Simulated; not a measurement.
InMe2(OH) (C2H7InO). Charge 0, multiplicity 3. Geometry PBE-D4/def2-SVP, that of the neutral singlet; atoms count from 1.

Cartesian coordinates in Å:
```
In 0.101 -0.119 -0.215
C 1.189 1.757 -0.274
H 0.559 2.606 0.053
H 1.539 1.922 -1.311
H 2.069 1.685 0.395
C -1.433 -1.003 1.058
H -1.049 -1.087 2.094
H -1.717 -2.007 0.689
H -2.327 -0.348 1.066
O 0.755 -1.268 -1.771
H 0.315 -2.139 -1.783
```

In the def2 sets In takes a core potential; there is no spin–orbit coupling. At PBE0-D4/def2-TZVP a singlet of charge 0 lies 4.96 eV below the triplet at the same geometry.

(1) Estimate the Mulliken populations from the PBE0/def2-TZVP orbitals of the program.

(2) Where does the spin sit?

(3) And the Mayer bond orders between heavy atoms (over 0.3)?

## Answers

(1) 
```
atom  charge (e)  spin (α − β)
 In1        0.14          0.95
  C2       -0.35          0.31
  H3        0.13          0.02
  H4        0.15          0.03
  H5        0.11          0.04
  C6       -0.17          0.37
  H7        0.11          0.06
  H8        0.13          0.05
  H9        0.13          0.04
 O10       -0.66          0.10
 H11        0.28          0.02
```
Mulliken values depend strongly on the basis.

(2) Summed by element: In 0.95, C 0.69, H 0.26, O 0.10, of 2 unpaired in all. Largest on single atoms: In1 0.95, C6 0.37, C2 0.31.

(3) In1–O10 0.89 (2.04 Å).
